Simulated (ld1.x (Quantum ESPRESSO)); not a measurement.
# Pseudopotential generation for iridium: ultrasoft, BLYP, scalar-relativistic.

The input file (ld1.x (Quantum ESPRESSO) 7.5):

```
&input
   title='Ir', zed=77., rel=1, dft='BLYP', iswitch=3,
   config='[Xe] 4f14 5d8 6s1 6p0',
   nld=4, rlderiv=2.90, eminld=-9.0, emaxld=5.0, deld=0.04
 /
 &inputp
   pseudotype=3, tm=.true., lloc=-1, rcloc=0.90,
   nlcc=.false.,
   which_augfun='PSQ', rmatch_augfun=0.70,
   file_pseudopw='Ir.UPF', file_wfcaegen='ae.wfc', file_wfcncgen='nc.wfc', file_beta='beta', file_chi='chi', file_wfcusgen='us.wfc'
 /
8
5S  1  0   2.00   0.00  1.25  1.55  0.0
6S  2  0   1.00   0.00  1.25  1.55  0.0
5P  2  1   6.00   0.00  1.70  2.20  0.0
6P  3  1   0.00   0.00  1.70  2.20  0.0
5D  3  2   8.00   0.00  2.10  2.65  0.0
5D  3  2   0.00   0.05  2.10  2.65  0.0
4F  4  3  14.00   0.00  0.70  0.95  0.0
4F  4  3   0.00  -0.15  0.70  0.95  0.0
 &test
   configts(1)='4f14 5s2 5p6 5d8 6s1 6p0'
 /
```

Command:

```bash
ld1.x < Ir.in > Ir.out
```

The program printed (shortened: banner, matrices, multipoles, cross overlaps and the repeated all-electron block are left out):

```
[... start of the log left out ...]
     s(3S/3S) =  1.000000  <r> =   0.1904  <r2> =    0.0415  r(max) =   0.1749
     s(3P/3P) =  1.000000  <r> =   0.1913  <r2> =    0.0424  r(max) =   0.1749
     s(4S/4S) =  1.000000  <r> =   0.4233  <r2> =    0.2022  r(max) =   0.3990
     s(4P/4P) =  1.000000  <r> =   0.4505  <r2> =    0.2308  r(max) =   0.4195
     s(3D/3D) =  1.000000  <r> =   0.1733  <r2> =    0.0352  r(max) =   0.1414
     s(5S/5S) =  1.000000  <r> =   0.9787  <r2> =    1.0756  r(max) =   0.8880
     s(5P/5P) =  1.000000  <r> =   1.1378  <r2> =    1.4676  r(max) =   1.0062
     s(4D/4D) =  1.000000  <r> =   0.4784  <r2> =    0.2648  r(max) =   0.4247
     s(4F/4F) =  1.000000  <r> =   0.5355  <r2> =    0.3516  r(max) =   0.3940
     s(5D/5D) =  1.000000  <r> =   1.7978  <r2> =    3.9651  r(max) =   1.3083
     s(6S/6S) =  1.000000  <r> =   3.0152  <r2> =   10.4858  r(max) =   2.4441
     s(6P/6P) =  1.000000  <r> =   5.1152  <r2> =   31.6419  r(max) =   3.7856

     ------------------------ End of All-electron run ------------------------

     --------------------- Generating US pseudopotential ---------------------

      Generating local potential from pseudized AE potential:
      Matching radius rcloc =   0.9000

      Local pseudo, rcloc= 0.910 Estimated cut-off energy=    30.02 Ry
      Wfc-us  5S rcutus= 1.539  Estimated cut-off energy=    23.32 Ry
      Wfc-us  6S rcutus= 1.539  Estimated cut-off energy=    46.52 Ry
      Wfc-us  5P rcutus= 2.184  Estimated cut-off energy=    18.61 Ry
      Wfc-us  6P rcutus= 2.184  Estimated cut-off energy=    34.72 Ry
      Wfc-us  5D rcutus= 2.668  Estimated cut-off energy=    16.61 Ry
      Wfc-us  5D rcutus= 2.668  Estimated cut-off energy=    24.31 Ry
      Wfc-us  4F rcutus= 0.957  Estimated cut-off energy=   176.75 Ry
      Wfc-us  4F rcutus= 0.957  Estimated cut-off energy=   289.43 Ry

 %%%%%%%%%%%%%%%%%%%%%%%%%%%%%%%%%%%%%%%%%%%%%%%%%%%%%%%%%%%%%%%%%%%%%%%%%%%%%%
     Error in routine find_q (1):
     problem finding q
 %%%%%%%%%%%%%%%%%%%%%%%%%%%%%%%%%%%%%%%%%%%%%%%%%%%%%%%%%%%%%%%%%%%%%%%%%%%%%%

     stopping ...
```

The run stopped because no Bessel wave vectors were found that match the logarithmic derivative at the chosen radius.

The run took about 0.24 s on one core of a shared server CPU.
